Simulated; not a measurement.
The structure below was handed to an optimiser as a first guess. Al(Me)2(OH) (intended: SMILES [CH3][Al]([CH3])[OH]), positions of Al1 and C2 exchanged.

```xyz
11

Al    -1.1915    -1.4052     0.1935
C      0.3043    -0.0785     0.2201
H     -0.8943    -2.3343    -0.2995
H     -2.0837    -1.0401    -0.3193
H     -1.4890    -1.6822     1.2092
C      0.3288     1.6323    -0.8130
H      1.1744     1.6652    -1.5046
H      0.4491     2.4895    -0.1454
H     -0.5752     1.8024    -1.3983
O      1.6150    -0.4137     1.1602
H      2.3621    -0.6355     1.6971
```
Charge 0, spin multiplicity 1.

### Question
What does the optimisation end at, by PBE/def2-TZVP, restricted?

### Answer
After 36 energy evaluations the energy has fallen by 1569.5 kJ/mol and it rearranges. Against the start: Newly counted as bonds: C2–C6 (2.00 → 1.48 Å). The end point (Cs): minimum.

Final geometry:
```xyz
11

Al    -1.1177    -1.2628     0.1924
C      0.3372     0.2234     0.0807
H     -1.0522    -2.1888    -1.1201
H     -2.5192    -0.6153     0.6408
H     -0.1805    -1.8310     1.4819
C      0.6056     1.4122    -0.7549
H      1.5203     1.9552    -0.4803
H     -0.2718     2.0785    -0.6980
H      0.6458     1.0923    -1.8097
O      1.2115     0.0044     1.0071
H      0.8210    -0.8683     1.4602
```

Another start of this set ends 364.0 kJ/mol lower at this level (the intended structure, SMILES [CH3][Al]([CH3])[OH]; C1). Bonds are judged by distance (1.2 times the sum of covalent radii, 1.32 for bridging hydrogen, 1.5 where pieces are held stiffly; atoms across a flat four-ring of two O, N, S or halogen bridges, and doubly bridged s-block atoms, are not joined).
